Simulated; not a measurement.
Reactions of C3H5ClSi (`C#C[SiH2]CCl`).

Isolated molecules relaxed with PBE0-D4/def2-TZVP; ΔE leaves out vibrations. CCSD(T)/CBS is the MP2 limit (def2-TZVPP, def2-QZVPP) plus CCSD(T) − MP2 in def2-TZVPP, frozen cores. This one scheme is used for every species. def2 core potentials past Kr. For Br, Ge, Sn outer-core shells are correlated without core-valence functions, which leaves a few kJ/mol of doubt a bond. Scalar relativity is left out up to krypton. One conformer a species, not always the lowest.

Problem. Order these by ΔE at CCSD(T)/CBS, lowest first. (Estimate.)
A. `C#C[SiH2]CCl` + `[SiH3]S` → `C#C[SiH2]S[SiH3]` + `CCl`
B. `C#C[SiH2]CCl` + `[CH3][GeH]([F])[GeH3]` → `ClC[SiH2][GeH3]` + `C#[C][GeH]([CH3])[F]`
C. `C#C[SiH2]CCl` + `CB(F)[SiH2]O` → `C#C[SiH2]B(C)F` + `O[SiH2]CCl`
D. `C#C[SiH2]CCl` + `[Cl][SnH2][Cl]` → `ClC[SiH2]Cl` + `C#[C][SnH2][Cl]`
E. `C#C[SiH2]CCl` + HBr → `ClC[SiH2]Br` + `C#C`
F. `C#C[SiH2]CCl` + `[OH][GeH]([F])[S][SiH3]` → `C#C[SiH2]S[SiH3]` + `[OH][GeH]([F])[CH2]Cl`
G. `C#C[SiH2]CCl` + `N#C[SiH2]Cl` → `C#C[SiH2]C#N` + `ClC[SiH2]Cl`

Solution. A (-0.78 eV), E (-0.60 eV), C (-0.20 eV), G (-0.10 eV), F (0.00 eV), D (+0.11 eV), B (+0.24 eV).

Largest T1 diagnostic: 0.014, for `C#C[SiH2]C#N`.

Wall-clock times of runs on species here: CCSD(T)/def2-TZVPP single point (20 runs), 0.89 s to 5.7 min each. They ran on 2 to 4 threads of various AMD EPYC, Arm Neoverse and Intel Xeon processors (where recorded), plus one NVIDIA H100 GPU for 2 of the runs. Some shared hosts and GPUs; development build.
